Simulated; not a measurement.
(LiCCH)2 ring (C4H2Li2), relaxed as a singlet with RKS PBE0-D4/def2-SVP, starting from the GFN2-xTB geometry. Force threshold 0.02 eV/Å.

Start:

```xyz
8

Li   -0.496   -0.071   -1.111
C     1.217   -1.107   -0.338
C     1.674   -1.854   -1.176
Li    0.510    0.091    1.101
C    -1.210    1.121    0.330
C    -1.680    1.846    1.180
H     2.153   -2.534   -1.835
H    -2.169    2.511    1.847
```

```json
{"step": "1", "energy (eV)": "-4577.8595", "largest force component (eV/Å)": "2.137", "SCF passes": "22"}
{"step": "2", "energy (eV)": "-4577.9375", "largest force component (eV/Å)": "0.148", "SCF passes": "25"}
{"step": "3", "energy (eV)": "-4577.9413", "largest force component (eV/Å)": "0.128", "SCF passes": "25"}
{"step": "4", "energy (eV)": "-4577.9446", "largest force component (eV/Å)": "0.031", "SCF passes": "24"}
{"step": "5", "energy (eV)": "-4577.9449", "largest force component (eV/Å)": "0.006", "SCF passes": "25"}
```

Force components are those of the run's own axes.

End:

```xyz
8

Li   -0.464   -0.111   -1.116
C     1.199   -1.100   -0.334
C     1.694   -1.862   -1.171
Li    0.467    0.116    1.113
C    -1.199    1.102    0.333
C    -1.695    1.860    1.172
H     2.157   -2.538   -1.871
H    -2.160    2.533    1.875
```

By distances, no bond broke or formed. The bond that changes most is Li4–C5, from 2.15 to 2.09 Å (atoms count from 1).

No frequencies were taken in this run, so the end may be a saddle point.

It took 4.1 s on 4 threads of Arm Neoverse V2 on a shared host.
